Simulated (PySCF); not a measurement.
MO cations for M along the halogens

PBE0 with double-zeta basis sets in PySCF, for the lowest determinant that a PBE0 search found; no spin–orbit coupling. De refers to high-spin ground-configuration atoms (the charge goes to the atom of lower measured ionisation energy or higher electron affinity, which is not always the lowest computed limit). A positive dipole points towards O; it is taken about the centre of mass and depends on that origin.

```json
{"M": "F", "basis": "def2-SVP", "charged atom": "O+", "state (unpaired electrons)": "triplet (π ↑↑)", "Re (Å)": "1.207", "ωe (cm⁻¹)": "1491", "De (eV)": "3.53", "μ (D)": "0.78"}
{"M": "I", "basis": "def2-SVP", "charged atom": "I+", "state (unpaired electrons)": "triplet (π ↑↑)", "Re (Å)": "1.832", "ωe (cm⁻¹)": "809", "De (eV)": "2.99", "μ (D)": "-1.75"}
{"M": "At", "basis": "def2-SVP", "charged atom": "At+", "state (unpaired electrons)": "triplet (π ↑↑)", "Re (Å)": "1.941", "ωe (cm⁻¹)": "739", "De (eV)": "n/a", "μ (D)": "-1.92"}
```

The shortest bond is that of OF⁺ (1.207 Å), the longest that of AtO⁺ (1.941 Å).

Relativity is treated differently too: F no relativity; I scalar-relativistic core potentials; At scalar-relativistic core potentials.

De is n/a where a free atom or ion gave no sound limit at this level.

Down a group bonds as a rule get longer and wavenumbers fall, partly through the reduced mass; this series shows no clear exception.

These are scalar-relativistic numbers at best; spin–orbit coupling would shift them, the dissociation energy most. For an ion De counts to the pair picked by the measured ionisation energies or electron affinities, which need not be the lowest pair at this level. States were picked by a PBE0 search and need not be the measured ground states.
